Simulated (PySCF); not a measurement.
## Core-level binding energies of cyclo-(Me2GeO)2

Cyclo-(Me2GeO)2, C₄H₁₂Ge₂O₂.
Cartesian coordinates in Å at the PBE0-D3(BJ)/def2-SVP level; atoms count from 1:
```xyz
20
C4H12Ge2O2 angstrom
Ge    -0.5562   -0.7700    0.9030
C     -1.1033   -2.5924    0.5380
C     -0.8917   -0.1783    2.7170
O      1.1310   -0.4175    0.3414
Ge     0.5426    0.7673   -0.8972
C      0.8845    0.1870   -2.7140
C      1.0835    2.5892   -0.5196
O     -1.1448    0.4083   -0.3423
H     -0.8998   -2.8379   -0.5131
H     -0.5501   -3.2901    1.1839
H     -2.1793   -2.7123    0.7331
H     -0.3037   -0.7805    3.4254
H     -0.6117    0.8783    2.8255
H     -1.9582   -0.2922    2.9617
H      0.2952    0.7878   -3.4224
H      0.6089   -0.8706   -2.8242
H      1.9512    0.3060   -2.9551
H      0.4902    3.2917   -1.1235
H      2.1473    2.7285   -0.7628
H      0.9268    2.8118    0.5446
```

Computed, not measured: PySCF, delta-SCF UKS SCAN, pcX-2 on the ionised atom, pcseg-1 elsewhere, spin-free X2C. These are vertical core ionisation energies against the vacuum level, from separate self-consistent calculations with and without the core hole.

Q: List the computed XPS lines with their assignment.

A: 
```json
{"atom(s)": "O4/O8", "bonded to": "2 Ge", "level": "O 1s", "binding energy (eV)": "535.93", "count": "2"}
{"atom(s)": "C2/C3/C6/C7", "bonded to": "3 H and Ge", "level": "C 1s", "binding energy (eV)": "290.20", "count": "4"}
```

Q: Which effective nuclear charge Zeff reproduces each element's mean 1s value in the hydrogen-like formula E = 13.606 eV × Zeff²?

A: C (Z = 6): mean 290.2 eV, Zeff = 4.62, Z − Zeff = 1.38; O (Z = 8): mean 535.9 eV, Zeff = 6.28, Z − Zeff = 1.72. Means run over the listed sites, weighted by atom count.

Atoms equivalent by their bonding share one computed value, that of the first of them. No level of germanium is listed. Isolated species at its PBE0-D3(BJ)/def2-SVP geometry (one conformer only).

Time and hardware: the PySCF run behind this (20 atoms in its input) took 21 s (wall time) on 2 threads of Intel Xeon Platinum 8581C, with a peak memory of 0.94 GiB. The host was shared with other jobs, which can slow a run.
